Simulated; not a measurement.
Values are calculated unless marked as measured or tabulated.
Task: Isoelectronic series with 20 electrons, all held in the configuration [Ar] 3d2, which need not be the ground one along the series. Code: a radial shooting solver on a logarithmic mesh with Libxc functionals. Model: Dirac Kohn-Sham, PBE, spin-unpolarised, spherical densities, finite nucleus; open shells fill j = l - 1/2 first; Fermi nuclear charge, rms radius of each element as measured or else 0.836 A^(1/3) + 0.57 fm. Total energies (hartree) and mean radii <r> (bohr):

| ion | E (hartree) | 3d3/2 | 3p3/2 |
|---|---|---|---|
| Nd40+ | -8336.2674 | 0.2140 | 0.2459 |
| Eu43+ | -9295.3670 | 0.2009 | 0.2315 |
| Dy46+ | -10314.8755 | 0.1893 | 0.2187 |
| Tm49+ | -11396.7693 | 0.1789 | 0.2071 |
| Hf52+ | -12543.1181 | 0.1695 | 0.1967 |
| Re55+ | -13756.4633 | 0.1610 | 0.1872 |
| Pt58+ | -15039.4356 | 0.1533 | 0.1785 |
| Po64+ | -17826.8567 | 0.1397 | 0.1632 |
| Fr67+ | -19338.4433 | 0.1337 | 0.1564 |
| Th70+ | -20934.4652 | 0.1281 | 0.1502 |
| Np73+ | -22620.4700 | 0.1230 | 0.1443 |
| Cm76+ | -24401.2262 | 0.1181 | 0.1389 |
| Es79+ | -26284.0831 | 0.1136 | 0.1338 |
| No82+ | -28276.4478 | 0.1094 | 0.1290 |
| Db85+ | -30387.2053 | 0.1055 | 0.1245 |

Estimate the row of Tl61+.

Result: E (hartree) -16395.1168; 3d3/2 0.1462; 3p3/2 0.1706.

Cost: 16 timed runs behind this took 0.06 s of wall time each, on one thread (processor not recorded).
